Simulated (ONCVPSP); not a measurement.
PBE ONCV dataset for Pa (Z = 91), fully relativistic all-electron reference.

Input for ONCVPSP 4.0.1:

```
# ATOM AND REFERENCE CONFIGURATION
# atsym  z   nc   nv     iexc    psfile
  Pa 91.00   13    5        4      upf
#
#   n    l    f
    1    0    2.00
    2    0    2.00
    2    1    6.00
    3    0    2.00
    3    1    6.00
    3    2   10.00
    4    0    2.00
    4    1    6.00
    4    2   10.00
    4    3   14.00
    5    0    2.00
    5    1    6.00
    5    2   10.00
    5    3    2.00
    6    0    2.00
    6    1    6.00
    6    2    1.00
    7    0    2.00
#
# PSEUDOPOTENTIAL AND OPTIMIZATION
# lmax
    3
#
#   l,   rc,      ep,       ncon, nbas, qcut
    0    2.30    0.00    4    8    4.40
    1    0.80    0.00    4    7    8.30
    2    2.75    0.00    4    9    4.10
    3    1.30    0.00    3    6    8.60
#
# LOCAL POTENTIAL
# lloc, lpopt,  rc(5),   dvloc0
    4    4    0.50    3.00
#
# VANDERBILT-KLEINMAN-BYLANDER PROJECTORs
# l, nproj, debl
    0    2    3.40
    1    2    1.80
    2    2    3.40
    3    3    1.00
#
# MODEL CORE CHARGE
# icmod, fcfact, rcfact
    3    2.00    1.35
#
# LOG DERIVATIVE ANALYSIS
# epsh1, epsh2, depsh
   -3.00    5.00    0.02
#
# OUTPUT GRID
# rlmax, drl
    6.00    0.01
#
# TEST CONFIGURATIONS
# ncnf
    4
# nvcnf
#   n    l    f
    5
    5    3    2.00
    6    0    2.00
    6    1    6.00
    6    2    1.00
    7    0    1.00
#
    5
    5    3    2.00
    6    0    2.00
    6    1    6.00
    6    2    1.00
    7    0    0.00
#
    5
    5    3    2.00
    6    0    2.00
    6    1    6.00
    6    2    0.00
    7    0    0.00
#
    6
    5    3    2.00
    6    0    2.00
    6    1    6.00
    6    2    0.00
    7    0    2.00
    7    1    1.00
#
```

Command:

```bash
oncvpspr.x < Pa.dat > Pa.out
```

Output (shortened: citation, most of the input echo, consistency checks and plot data are left out):

```
[... start of the log left out ...]
  Orthonormal projector coefficients  2.8943E+01  1.3255E+00

B matrix Hermiticity error, ll=  1  kap= -2
   1   2    1.9195D-04

  Orthonormal projector coefficients  4.3945E+02  3.7814E+01

B matrix Hermiticity error, ll=  1  kap=  1
   1   2    2.5540D-04

  Orthonormal projector coefficients -2.0607E+03  4.0911E+01

B matrix Hermiticity error, ll=  2  kap= -3
   1   2    1.4227D-04

  Orthonormal projector coefficients  9.4615E+00  6.8578E-01

B matrix Hermiticity error, ll=  2  kap=  2
   1   2    1.5376D-04

  Orthonormal projector coefficients  9.7940E+00  6.8902E-01

B matrix Hermiticity error, ll=  3  kap= -4
   1   2    1.5514D-04
   1   3   -2.7920D-04
   2   3    8.3940D-05

  Orthonormal projector coefficients -6.3351E+01  1.6241E+01 -1.3749E+01

B matrix Hermiticity error, ll=  3  kap=  3
   1   2    1.6276D-04
   1   3   -2.9112D-04
   2   3    8.3958D-05

  Orthonormal projector coefficients -6.2551E+01  1.7464E+01 -1.1790E+01
oncvpsp_r: lschvkbb convergence ERROR, n= 2  l= 1
```

The run stopped because the bound-state solver with the separable projectors failed.

The run took about 3.7 s on one core of a shared server CPU.
